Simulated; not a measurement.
Species: the bohrium ion Bh4+. Configuration: [Rn] 5f14 6d3 (the NIST ground configuration).

All-electron calculation, Dirac Kohn-Sham, LDA (Slater exchange, Perdew-Wang correlation), spin-unpolarised, spherical densities, finite nucleus; open shells fill j = l - 1/2 first; Fermi nuclear charge, rms radius 5.97 fm (estimated from 0.836 A^(1/3) + 0.57 fm). Program: a radial shooting solver on a logarithmic mesh with Libxc functionals.

Energy parts (eV):
total: -1136603.70
kinetic: 1545733.49
electron-nucleus: -3073236.50
Hartree: 407748.84
exchange-correlation: -16849.53

Orbitals (lengths in bohr, moments of r in powers of bohr; r(max) is where P^2 peaks):
\begin{tabular}{lrrr}
orbital & occ. & eigenvalue (eV) & r(max) \\ \hline
1s1/2 & 2 & -169168.8 & 0.005951 \\
2s1/2 & 2 & -33652.33 & 0.03782 \\
2p1/2 & 2 & -32721.88 & 0.02539 \\
2p3/2 & 4 & -24340.44 & 0.03653 \\
3s1/2 & 2 & -8921.893 & 0.1081 \\
3p1/2 & 2 & -8472.751 & 0.09878 \\
3p3/2 & 4 & -6467.904 & 0.1205 \\
3d3/2 & 4 & -5759.742 & 0.09140 \\
3d5/2 & 6 & -5397.525 & 0.09685 \\
4s1/2 & 2 & -2503.405 & 0.2394 \\
4p1/2 & 2 & -2287.421 & 0.2338 \\
4p3/2 & 4 & -1726.768 & 0.2741 \\
4d3/2 & 4 & -1387.603 & 0.2602 \\
4d5/2 & 6 & -1292.776 & 0.2709 \\
4f5/2 & 6 & -845.9898 & 0.2228 \\
4f7/2 & 8 & -818.6453 & 0.2274 \\
5s1/2 & 2 & -644.9356 & 0.4802 \\
5p1/2 & 2 & -551.0641 & 0.4863 \\
5p3/2 & 4 & -396.0300 & 0.5640 \\
5d3/2 & 4 & -258.8408 & 0.5882 \\
5d5/2 & 6 & -236.3947 & 0.6113 \\
6s1/2 & 2 & -138.0253 & 0.9776 \\
6p1/2 & 2 & -106.8486 & 1.038 \\
5f5/2 & 6 & -79.1493 & 0.6806 \\
6p3/2 & 4 & -78.4568 & 1.240 \\
5f7/2 & 8 & -75.0348 & 0.6948 \\
6d3/2 & 3 & -43.5229 & 1.531 \\
6d5/2 & 0 & -41.1534 & 1.610 \\
\end{tabular}

The highest occupied level is 6d3/2 at -43.523 eV. The electron density at the nucleus is 2.234e+07 e/bohr^3. Summed over all electrons, <r^2> = 46.57 bohr^2, which gives a Langevin (diamagnetic) susceptibility term of -36.9 x 10^-6 cm^3/mol.

Time and hardware: the run behind this took 0.27 s (wall time) on one thread (processor not recorded).
